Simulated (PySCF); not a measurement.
Species: C6H8GeO.
Atom-mapped SMILES: `[CH3:1][C:2](=[O:3])[C:4]1=[CH:5][GeH2:6][CH:7]=[CH:8]1`

Definitions: NICS(0) = −σiso at the ring centroid; NICS(1) = −σiso and NICS(1)zz = −σzz at ±1 Å along the ring normal z. Level: GIAO KT3/pcSseg-1 (PySCF, non-relativistic, gas phase) on the PBE0-D3(BJ)/def2-SVP geometry, one conformer. Spin–orbit coupling is left out although an atom past zinc is present.

Ring bond lengths (Å): C4–C5 1.353, C5–Ge6 1.944, Ge6–C7 1.944, C7–C8 1.347, C8–C4 1.486.

Problem. Give the NICS values of each ring in ppm.

Solution. 
| ring | type | NICS(0) | NICS(1), two faces | NICS(1)zz, two faces | rms pucker (Å) | centre to ring atoms, mean (Å) |
| --- | --- | --- | --- | --- | --- | --- |
| C4–C5–Ge6–C7–C8 | 5-membered ring with Ge; formal bonds 2 double, 3 single | -0.5 | -2.3 / -2.3 | 0.3 / 0.4 | 0.00 | 1.37 |

Problem. What can be read from them?

Solution. 
- C4–C5–Ge6–C7–C8: mean NICS(1)zz 0.4 ppm, near zero. Ge6 has four or more neighbours; no verdict on aromaticity is drawn.

Problem. At the first NICS(1) probe listed for ring C4–C5–Ge6–C7–C8, 1 Å off the ring, how large is the induced field along the normal in 9.4 T applied along it?

Solution. NICSzz × B0 = 0.3 ppm × 9.4 T = 3 μT, along the applied field.

Problem. List the ring angles.

Solution. 
- C4–C5–Ge6–C7–C8: C4 117.0°, C5 107.9°, Ge6 89.5°, C7 107.5°, C8 118.2°; sum 540.0° against 540° for a flat convex ring.

Problem. How do the values depend on the level or the medium?

Solution. 
```tsv
level	NICS(0), C4–C5–Ge6–C7–C8	mean NICS(1)zz, C4–C5–Ge6–C7–C8
KT3/pcSseg-1, gas	-0.5	0.4
PBE0/pcSseg-1, gas	0.0	0.3
PBE0/pcSseg-1, IEF-PCM acetone	0.0	0.1
PBE0/pcSseg-1, IEF-PCM methanol	0.0	0.1
```

The geometry is the same throughout; the continuum's cavity takes Bondi-type radii × 1.2.

Shape of the structure used: `[CH3:1][C:2](=[O:3])[C:4]1=[CH:5][GeH2:6][CH:7]=[CH:8]1`: C1–C2–C4–C5 178°.

Wall time of the runs with 16 atoms in the input: PBE0/pcSseg-1 NMR shielding (3 runs), 27 to 39 s each; KT3/pcSseg-1 NMR shielding, 38 s. They ran on one thread of Arm Neoverse V2. The times give a sense of scale, and aren't a controlled comparison. The hosts were shared, so the times are rough.
